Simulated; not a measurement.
Values are calculated unless marked as measured or tabulated.
The rutherfordium ion Rf3+, configuration [Rn] 5f14 7s1.

Level of theory: Dirac Kohn-Sham, PBE, spin-unpolarised, spherical densities, finite nucleus; Fermi nuclear charge, rms radius 5.95 fm (estimated from 0.836 A^(1/3) + 0.57 fm) (a radial shooting solver on a logarithmic mesh with Libxc functionals).

Energy parts (eV):
part                       energy
total                 -1053390.48
kinetic                1397393.08
electron-nucleus      -2816518.31
Hartree                 382194.81
exchange-correlation    -16460.06

Orbitals (lengths in bohr, moments of r in powers of bohr; <r^-3> diverges for s and p1/2; r(max) is where P^2 peaks; r(90%) holds 90 % of the orbital's charge):
| orbital | occ. | eigenvalue (eV) | <r> | r(90%) | <r^-3> | r(max) | small-component weight |
|---|---|---|---|---|---|---|---|
| 1s1/2 | 2 | -157149.4 | 0.01125 | 0.0212 | - | 0.006357 | 1.71e-01 |
| 2s1/2 | 2 | -30853.24 | 0.04625 | 0.0741 | - | 0.03978 | 4.13e-02 |
| 2p1/2 | 2 | -29943.91 | 0.03662 | 0.0632 | - | 0.02712 | 4.17e-02 |
| 2p3/2 | 4 | -22752.31 | 0.04863 | 0.0792 | 55710 | 0.03777 | 3.32e-02 |
| 3s1/2 | 2 | -8102.252 | 0.1214 | 0.180 | - | 0.1133 | 1.44e-02 |
| 3p1/2 | 2 | -7670.708 | 0.1130 | 0.172 | - | 0.1039 | 1.44e-02 |
| 3p3/2 | 4 | -5961.661 | 0.1344 | 0.202 | 14610 | 0.1247 | 1.19e-02 |
| 3d3/2 | 4 | -5284.687 | 0.1151 | 0.179 | 2631 | 0.09487 | 1.18e-02 |
| 3d5/2 | 6 | -4967.207 | 0.1211 | 0.187 | 1864 | 0.1002 | 1.12e-02 |
| 4s1/2 | 2 | -2227.731 | 0.2612 | 0.374 | - | 0.2510 | 5.48e-03 |
| 4p1/2 | 2 | -2022.893 | 0.2575 | 0.374 | - | 0.2457 | 5.40e-03 |
| 4p3/2 | 4 | -1550.875 | 0.2977 | 0.429 | 4122 | 0.2845 | 4.42e-03 |
| 4d3/2 | 4 | -1229.308 | 0.2903 | 0.429 | 715.5 | 0.2708 | 4.20e-03 |
| 4d5/2 | 6 | -1147.631 | 0.3016 | 0.444 | 490.6 | 0.2813 | 3.98e-03 |
| 4f5/2 | 6 | -724.0193 | 0.2826 | 0.433 | 129.6 | 0.2329 | 3.63e-03 |
| 4f7/2 | 8 | -700.8123 | 0.2879 | 0.440 | 119.1 | 0.2374 | 3.54e-03 |
| 5s1/2 | 2 | -548.5910 | 0.5261 | 0.741 | - | 0.5066 | 1.96e-03 |
| 5p1/2 | 2 | -461.5065 | 0.5391 | 0.766 | - | 0.5146 | 1.86e-03 |
| 5p3/2 | 4 | -335.0905 | 0.6224 | 0.884 | 1095 | 0.5905 | 1.47e-03 |
| 5d3/2 | 4 | -207.9393 | 0.6732 | 0.976 | 165.6 | 0.6197 | 1.24e-03 |
| 5d5/2 | 6 | -189.4814 | 0.7008 | 1.02 | 111.0 | 0.6428 | 1.16e-03 |
| 5f5/2 | 6 | -47.1525 | 0.9221 | 1.44 | 17.61 | 0.7353 | 6.95e-04 |
| 5f7/2 | 8 | -44.1492 | 0.9498 | 1.49 | 15.68 | 0.7509 | 6.61e-04 |
| 6s1/2 | 2 | -104.9313 | 1.141 | 1.62 | - | 1.049 | 4.93e-04 |
| 6p1/2 | 2 | -77.6652 | 1.251 | 1.80 | - | 1.125 | 4.07e-04 |
| 6p3/2 | 4 | -56.7180 | 1.504 | 2.16 | 168.6 | 1.336 | 2.79e-04 |
| 7s1/2 | 1 | -27.9326 | 2.712 | 3.84 | - | 2.474 | 9.07e-05 |

The highest occupied level is 7s1/2 at -27.933 eV. The electron density at the nucleus is 1.719e+07 e/bohr^3.

Run time: the run behind this took 0.27 s (wall time) on one thread (processor not recorded).
